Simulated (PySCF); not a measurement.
Spectra and structures to be paired. Method: TDDFT CAM-B3LYP/def2-SVPD, vertical, gas phase, core orbitals frozen in the response (PySCF 2.14.0, density-fitted response routines). Geometries: PBE0-D3(BJ)/def2-SVP; one conformer of each isolated species. Triplets are in the Tamm–Dancoff approximation. Relativistic effects are left out although some hold elements past zinc.

A. `[BH2-]1OC=C(c2ccco2)C=[O+]1`
B. `C[N](C)[AlH-]1[O+](C)[AlH2-][O+]1C`
C. `CC#CC1C[CH2][GeH2][CH2]C1`
D. `[AlH2-]1[O+]=CC=C[O]1`

Lowest singlet levels (six at most, fewer where fewer were computed) with oscillator strengths:

1. 5.46 eV (f 0.001); 5.64 eV (f 0.071); 6.30 eV (f 0.001); 6.43 eV (f 0.000); 6.61 eV (f 0.013); 6.72 eV (f 0.002); T1 5.19 eV
2. 4.33 eV (f 0.071); 4.60 eV (f 0.001); 5.57 eV (f 0.129); 5.92 eV (f 0.000); 6.78 eV (f 0.056); 6.82 eV (f 0.000); T1 2.88 eV
3. 3.11 eV (f 0.030); 4.65 eV (f 0.001); 4.91 eV (f 0.003); 5.10 eV (f 0.531); 5.72 eV (f 0.007); 6.04 eV (f 0.034); T1 2.04 eV
4. 6.53 eV (f 0.000); 6.77 eV (f 0.007 summed over 2 states); 6.83 eV (f 0.011); 6.85 eV (f 0.007); 7.34 eV (f 0.004); 7.61 eV (f 0.017); T1 5.41 eV

**Question.** Which spectrum belongs to which structure?

**Answer.** 1 = B, 2 = D, 3 = A, 4 = C.
- A: S1 at 3.11 eV, HOMO→LUMO (94%); Löwdin shares by element: HOMO carbon 53% or more (atoms not listed hold the other 47%); LUMO carbon 50% or more, oxygen 30% or more (atoms not listed hold the other 20%); HOMO -7.36 and LUMO -1.51 eV.
- B: S1 at 5.46 eV, HOMO→LUMO+1 (57%), HOMO→LUMO+2 (21%), HOMO→LUMO+5 (13%); Löwdin shares by element: HOMO nitrogen 57%, carbon 20% or more, aluminium 5% or more (atoms not listed hold the other 18%); LUMO aluminium 24% or more, carbon 18% or more, hydrogen 7% or more (atoms not listed hold the other 50%); HOMO -7.30 and LUMO 0.59 eV.
- C: S1 at 6.53 eV, HOMO-1/HOMO→LUMO+7 (≥44%), HOMO-1/HOMO→LUMO+9 (≥19%), HOMO-1/HOMO→LUMO+5 (≥12%); Löwdin shares by element: HOMO (one of a set within 0.03 eV) carbon 87% or more; LUMO germanium 27%, carbon 12% or more, hydrogen 6% or more (atoms not listed hold the other 55%); HOMO -8.49 and LUMO 1.17 eV.
- D: S1 at 4.33 eV, HOMO→LUMO (98%); Löwdin shares by element: HOMO hydrogen 30% or more, aluminium 18%, carbon 17% or more (atoms not listed hold the other 34%); LUMO carbon 51% or more, oxygen 31% (atoms not listed hold the other 18%); HOMO -8.66 and LUMO -1.43 eV; point group C2v, 2 of its 6 listed states under f = 0.0005.

A slash joins orbitals within 0.01 eV of each other, whose weights are summed (≥ marks a lower bound).


Run times: 4 timed runs behind this (TDDFT CAM-B3LYP/def2-SVPD; inputs of 11 to 24 atoms) took 95 s to 13 min of wall time each, on one thread of Arm Neoverse V2 (where recorded). Some hosts were shared, so the times are rough.
